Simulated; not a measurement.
A trace of molecular dynamics of CH2O2Se (6 atoms, charge 0, multiplicity 1).

Method: RKS PBE/def2-SVP.

```json
{
 "ensemble": "NVT, Langevin thermostat",
 "set temperature": "400 K",
 "friction": "0.02 /fs",
 "seed": "184193"
}
```

| time (fs) | T (K) | potential energy less start (eV) |
| --- | --- | --- |
| 0.0 | 333 | 0.000 |
| 8.0 | 8168 | 2.099 |
| 16.0 | 217294 | 11.801 |
| 24.0 | 155768 | 13.195 |
| 32.0 | 112784 | 14.615 |
| 40.0 | 82745 | 13.780 |
| 48.0 | 61461 | 13.704 |
| 56.0 | 44341 | 13.771 |
| 64.0 | 33411 | 13.443 |
| 72.0 | 23749 | 13.851 |
| 80.0 | 19011 | 13.232 |
| 88.0 | 16535 | 12.703 |
| 96.0 | 12020 | 11.537 |
| 104.0 | 9335 | 10.930 |
| 112.0 | 6909 | 10.507 |
| 120.0 | 5453 | 10.400 |
| 128.0 | 4702 | 9.611 |
| 136.0 | 3612 | 9.695 |
| 144.0 | 2815 | 9.548 |
| 152.0 | 1977 | 9.711 |
| 160.0 | 2207 | 9.341 |

Problem. Can this run be trusted? Judge the integration.

Solution. The temperature shot up to 220000 K, far beyond the bath's, so the integration failed: the time step of 4 fs is too long for the fastest motions that this run met, and the later frames carry no physical meaning.

Time of the run: 100 s on 1 thread of Arm Neoverse N1 (shared host), peak memory 0.13 GiB.
